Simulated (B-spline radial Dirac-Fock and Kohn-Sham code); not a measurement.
# The Cr-like isoelectronic sequence (24 electrons), Z = 100 to 110

These are calculated numbers from a radial atomic solver; the model is ΔSCF Dirac-Fock with Breit, self-energy and vacuum polarisation, finite nucleus, configuration average. Binding energies in eV, tabulated ground configurations ([Ar] 3d6 throughout). Correlation and solid-state effects are left out.

| ion | 2s | 2p1/2 | 2p3/2 | 3p1/2 | outermost level | NIST ionisation energy |
| --- | --- | --- | --- | --- | --- | --- |
| Fm⁷⁶⁺ | 33549.9 | 32653.8 | 26819.6 | 12257.1 | 10086.3 (3d) | 9970 ± 110 |
| Md⁷⁷⁺ | 34499.2 | 33588.4 | 27443.4 | 12609.3 | 10340.8 (3d) | 10220 ± 120 |
| No⁷⁸⁺ | 35471.3 | 34546.1 | 28074.9 | 12969.3 | 10598.6 (3d) | 10470 ± 120 |
| Lr⁷⁹⁺ | 36466.1 | 35527.7 | 28714.0 | 13337.4 | 10859.7 (3d) | 10720 ± 140 |
| Rf⁸⁰⁺ | ? | ? | ? | ? | ? | ? |
| Db⁸¹⁺ | 38531.6 | 37566.7 | 30015.0 | 14098.7 | 11391.8 (3d) | 11240 ± 160 |
| Sg⁸²⁺ | 39603.2 | 38625.9 | 30677.1 | 14492.5 | 11662.9 (3d) | 11510 ± 170 |
| Bh⁸³⁺ | 40701.9 | 39713.1 | 31346.8 | 14895.5 | 11937.2 (3d) | 11780 ± 190 |
| Hs⁸⁴⁺ | 41829.3 | 40829.6 | 32024.1 | 15308.1 | 12214.9 (3d) | 12040 ± 200 |
| Mt⁸⁵⁺ | 42983.3 | 41976.1 | 32709.3 | 15730.3 | 12495.9 (3d) | 12320 ± 220 |
| Ds⁸⁶⁺ | 44168.1 | 43154.5 | 33402.2 | 16162.8 | 12780.3 (3d) | 12600 ± 240 |

Question: Fill in the row of Rf⁸⁰⁺.

Answer: 2s 37486.2, 2p1/2 36534.3, 2p3/2 29360.7, 3p1/2 13713.7, outermost 11124.1 (3d), NIST 10980 ± 150 eV.

NIST's values are for the lowest levels; a dash marks a value that is missing or belongs to another shell. Their kind here: theoretical. Where a p, d or f shell is open in either ion the computed value averages over both j values and all terms, while the table refers to the lowest levels; that difference holds spin-orbit splitting (largest in heavy or highly charged ions), term energies where several electrons share open shells, and correlation, and it can reach 10 % or more.
